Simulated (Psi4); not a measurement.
The Psi4 input:
```
memory 2 GB

molecule {
0 2
  C    -0.00321860   -0.72310986    0.74098122
  C    -0.14926074    0.65486258    0.76135888
  C     0.14871370   -0.77776372   -0.63542029
  C     0.00323715    0.72727827   -0.74525266
  H    -0.00656200   -1.47425761    1.51069329
  H    -0.30703081    1.39951873    1.51456422
  H     0.30636277   -1.54960601   -1.36076760
  H     0.88393419    1.26012121   -1.10389175
  H    -0.87353323    1.07662001   -1.29060109
}

set basis sto-3g
set reference uks

energy('pbe0')
print_variables()
```

Estimate the dipole moment that PBE0/STO-3G (Psi4 1.11) returns for this input.

0.12 D

What <S^2> does PBE0/STO-3G give?

0.807

What nuclear repulsion energy does PBE0/STO-3G give?

107.0032 Eh

Estimate the number of basis functions that PBE0/STO-3G returns for this input.

25

What total energy does PBE0/STO-3G give?

-306.505676 Ry

These values belong to the state on which the SCF converged, which isn't shown to be the lowest.
